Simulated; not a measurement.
A set of 12 reactions (ligand exchange), with CCSD(T)/CBS values in kJ/mol:

| reaction | ΔE |
| --- | --- |
| `C[SiH2]OB(N)F` + `C=N` → `C=N[SiH2]C` + `NB(O)F` | 67.1 |
| `C[NH][Al]([OH])[F]` + H–F → `[OH][Al]([F])[F]` + CH₃NH₂ | -86.9 |
| `C[SiH2][SiH](C)F` + HCl → `C[SiH](F)Cl` + `C[SiH3]` | -121.4 |
| `O[Si](O)(O)O` + CH₃OH → `CO[Si](O)(O)O` + H₂O | 4.8 |
| `[F][Al]([F])[I]` + H₂Se → `[F][Al]([F])[SeH]` + HI | 26.9 |
| `C[NH][Al]([OH])[F]` + NH₃ → `[NH2][Al]([OH])[F]` + CH₃NH₂ | 2.5 |
| `C[SiH2]S[SiH](C)Cl` + `[NH2][SnH3]` → `C[SiH2][NH][SnH3]` + `C[SiH](S)Cl` | 7.7 |
| `CC(C)[Si]F` + CH₃OH → `CO[Si]F` + `CCC` | -182.7 |
| `N=[C](O)[GeH3]` + `O[SiH](F)F` → `F[SiH](F)[O][GeH3]` + `N=CO` | -58.6 |
| `BN(B)CC=C` + `[SiH3]C[AsH2]` → `B[AsH]C[SiH3]` + `BNCC=C` | 72.9 |
| `B[Se]CC` + CH₃SH → `BSC` + `CC[SeH]` | -5.2 |
| `C[SiH](C)Br` + `BN[SiH2]C` → `BN([SiH2]C)[SiH](C)C` + HBr | 53.6 |

Gas-phase electronic energies from the program, PBE0-D4/def2-TZVP geometries. CCSD(T)/CBS is the MP2 limit (def2-TZVPP, def2-QZVPP) plus CCSD(T) − MP2 in def2-TZVPP, frozen cores. This one scheme is used for every species. DFT in def2-TZVPP. B3LYP here is the variant with VWN-RPA as its local correlation; programs differ in this. Elements past krypton have def2 core potentials. For As, Br, Ge, I, Se, Sn outer-core shells are correlated without core-valence functions, which leaves a few kJ/mol of doubt a bond. Scalar relativity is left out up to krypton. One conformer a species, not always the lowest.

Problem. Give the mean, mean absolute and largest difference (level minus CCSD(T)/CBS, kJ/mol) for: PBE-D4, r2SCAN-D4, PBE0-D4, ωB97X-V, ωB97M-V, B2PLYP, PBE, B3LYP, SCS-MP2/def2-TZVPP, CCSD/def2-TZVPP, MP2/def2-QZVPP, SCS-MP2/def2-QZVPP, HF/CBS(def2), MP2/CBS(def2). (Best estimate.)

Solution. The program gave:
| level | mean | mean absolute | largest |
| --- | --- | --- | --- |
| PBE-D4 | 2.2 | 6.9 | 15.7 |
| r2SCAN-D4 | -0.6 | 2.9 | 5.7 |
| PBE0-D4 | 1.7 | 4.5 | 9.7 |
| ωB97X-V | -0.5 | 2.2 | -4.8 |
| ωB97M-V | -0.7 | 2.7 | 6.5 |
| B2PLYP | -1.8 | 4.3 | -11.5 |
| PBE | 1.7 | 7.2 | 14.3 |
| B3LYP | -1.7 | 5.4 | 14.8 |
| SCS-MP2/def2-TZVPP | -1.7 | 3.4 | -8.3 |
| CCSD/def2-TZVPP | -1.1 | 2.6 | -5.9 |
| MP2/def2-QZVPP | -0.7 | 2.4 | -9.2 |
| SCS-MP2/def2-QZVPP | -1.6 | 3.4 | -9.2 |
| HF/CBS(def2) | -5.1 | 13.6 | -30.1 |
| MP2/CBS(def2) | -0.2 | 2.7 | -9.7 |

The largest T1 diagnostic in the set is 0.014, for `CO[Si]F` (customary mark 0.02).

CCSD(T)/CBS is a level of theory with its own doubt, and the functionals carry their triple-zeta basis error, so these figures describe this set and don't rank the functionals.

Wall-clock times of runs on species here (2 to 21 atoms): PBE-D4/def2-TZVPP single point (45 runs), 0.2 to 9.5 s each on 2 to 4 threads, plus one NVIDIA H100 GPU for 3 of the runs; B97M-V/def2-TZVPP single point (38 runs), 0.45 to 16 s each on 2 to 4 threads, plus one NVIDIA H100 GPU for one of the runs; PBE0-D4/def2-TZVP relaxation (45 runs), 0.65 s to 2.7 min each on 2 to 4 threads, plus one NVIDIA H100 GPU for 3 of the runs; PBE0-D4/def2-TZVP vibrational analysis (37 runs), 0.8 s to 4.1 min each on 2 to 4 threads. They ran on various AMD EPYC, Arm Neoverse and Intel Xeon processors (where recorded). Some hosts and some GPUs were shared with other jobs. The program was a development build.
